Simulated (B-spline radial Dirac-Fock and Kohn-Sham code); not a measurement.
# Magnetic form factor of the 6d shell of Bk⁺

System: Bk⁺, configuration [Rn] 5f7 6d2 7s1 (an excited configuration).

These are calculated numbers from a radial finite-basis atomic code; the model is Dirac-Fock densities. ⟨j_K⟩ is the integral of the 6d radial density with the spherical Bessel function j_K(4πsr), s = sin θ/λ.

```
s (Å⁻¹)     ⟨j0⟩     ⟨j2⟩     ⟨j4⟩
      0   1.0000   0.0000   0.0000
   0.03   0.9483   0.0204   0.0002
   0.04   0.9100   0.0353   0.0006
   0.06   0.8091   0.0728   0.0026
   0.07   0.7497   0.0938   0.0045
   0.09   0.6214   0.1360   0.0107
   0.11   0.4910   0.1733   0.0203
   0.15   0.2608   0.2188   0.0475
   0.19   0.1004   0.2209   0.0775
   0.24  -0.0040   0.1818   0.1048
    0.3  -0.0376   0.1151   0.1141
   0.38  -0.0207   0.0431   0.0959
   0.49   0.0103  -0.0011   0.0530
   0.62   0.0183  -0.0052   0.0156
   0.79   0.0072   0.0057  -0.0014
   1.01  -0.0020   0.0088   0.0011
   1.29  -0.0001   0.0025   0.0055
```

Radial moments of the shell: ⟨r²⟩ = 8.016, ⟨r⁴⟩ = 111.9, ⟨r⁶⟩ = 2528 in powers of bohr.
